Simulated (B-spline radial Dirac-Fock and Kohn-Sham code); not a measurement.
# Subshell photoionisation cross sections of Cf³⁺ against photon energy

System: californium as Cf³⁺ in the configuration 1s2 2s2 2p6 3s2 3p6 3d10 4s2 4p6 4d10 4f14 5s2 5p6 5d10 5f9 6s2 6p6.

Calculated with a B-spline atomic structure program, using a relativistic central-field model (Hartree-Slater potential of the initial state, Latter tail, multipole expansion of the photon field, Dirac-Fock thresholds). Values are in kb per electron; a dash marks an energy below the computed threshold.

| hν (eV) | 3s | 3d3/2 | 4f5/2 | 5p3/2 | 5d5/2 |
| --- | --- | --- | --- | --- | --- |
| 313 | – | – | – | 67.5 | 26.7 |
| 562 | – | – | – | 33.8 | 26.6 |
| 574 | – | – | – | 33.0 | 26.4 |
| 753 | – | – | 256 | 24.1 | 22.7 |
| 1020 | – | – | 163 | 16.3 | 16.8 |
| 1900 | – | – | 35.7 | 6.41 | 6.74 |
| 1990 | – | – | 31.3 | 5.95 | 6.22 |
| 2530 | – | – | 15.4 | 4.02 | 3.99 |
| 4680 | – | 33.3 | 2.05 | 1.34 | 1.06 |
| 9700 | 2.86 | 4.15 | 0.138 | 0.307 | 0.157 |
| 13000 | 1.80 | 1.66 | 0.0429 | 0.160 | 0.0663 |
| 13900 | 1.61 | 1.34 | 0.0327 | 0.137 | 0.0541 |
| 16500 | 1.20 | 0.768 | 0.0161 | 0.0917 | 0.0317 |
| 25100 | 0.555 | 0.187 | 0.00272 | 0.0325 | 0.00804 |
| 43100 | 0.187 | 0.0279 | 0.000253 | 0.00776 | 0.00122 |
| 43500 | 0.183 | 0.0269 | 0.000243 | 0.00757 | 0.00118 |
| 45400 | 0.167 | 0.0231 | 0.000201 | 0.00673 | 0.00102 |
| 86000 | 0.0411 | 0.00225 | 1.16e-05 | 0.00108 | 9.71e-05 |

At 86000 eV the multipoles beyond E1 give 5.5 % of 3s, 46.4 % of 3d3/2, 65.4 % of 4f5/2, 26.7 % of 5p3/2, 48.4 % of 5d5/2.

Run: 13 s of CPU time on 1 thread of Neoverse-N1 (shared host), peak memory 0.49 GiB.
